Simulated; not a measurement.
Program: an electronic-structure code.

Input file:

```yaml
crystal:
  periodic: [false, false, false]
  atoms:
    - { symbol: B, position_ang: [-0.06543, -0.40449, -0.180151] }
    - { symbol: H, position_ang: [-0.132663, -0.853208, 0.922951] }
    - { symbol: Cl, position_ang: [1.535067, -0.12315, -0.896929] }
    - { symbol: "N", position_ang: [-1.205474, -0.129456, -0.922728] }
    - { symbol: H, position_ang: [-2.131902, -0.308809, -0.566196] }
    - { symbol: H, position_ang: [-1.18194, 0.218612, -1.870548] }
    - { symbol: "N", position_ang: [-0.001884, 2.464603, 1.325821] }
    - { symbol: H, position_ang: [0.916212, 2.353172, 0.90359] }
    - { symbol: H, position_ang: [-0.671322, 2.173496, 0.618584] }
    - { symbol: H, position_ang: [-0.056066, 1.771931, 2.067905] }
basis:
  gaussian: { orbitals: "6-31G*" }
hamiltonian:
  xc: pbe0
  dispersion: d4
neb:
  order_check: false
  images: 7
  f_tol: 0.05
  max_iterations: 8
  max_displacement: 0.02
  optimiser: fire
  final_atoms:
    - { symbol: B, position_ang: [0.03840138, 0.6653875, -0.68274017] }
    - { symbol: H, position_ang: [-0.41131399, 0.15889148, 3.27336559] }
    - { symbol: Cl, position_ang: [1.57860877, -0.04966424, -1.26883106] }
    - { symbol: "N", position_ang: [-1.16231243, 0.12447342, -1.1754161] }
    - { symbol: H, position_ang: [-1.17360973, -0.6459998, -1.82253307] }
    - { symbol: H, position_ang: [-2.07462236, 0.44346113, -0.89180219] }
    - { symbol: "N", position_ang: [0.12298951, 1.72533328, 0.24243125] }
    - { symbol: H, position_ang: [1.00769962, 2.10225764, 0.53937174] }
    - { symbol: H, position_ang: [-0.67924727, 2.22260398, 0.5946166] }
  initial_path: idpp
```

Launched with:

```bash
$ dft run input.yaml --threads 1 --pin off --max-ram 2048MiB --backend cpu --events-out ev --progress --plain --runs-dir out
```

Problem. What does the program answer?

Solution. The input was rejected before any iteration.

```
Error: invalid value for `neb.final_atoms`: lists 9 atoms but crystal.atoms has 10 — the final endpoint must contain the same atoms in the same order
```

Timing: the PBE0-D4/6-31G* path search behind this (10 atoms in its input) lasted 0.03 s of wall time on one thread of Arm Neoverse V1. The host was shared with other jobs. The program was a development build.
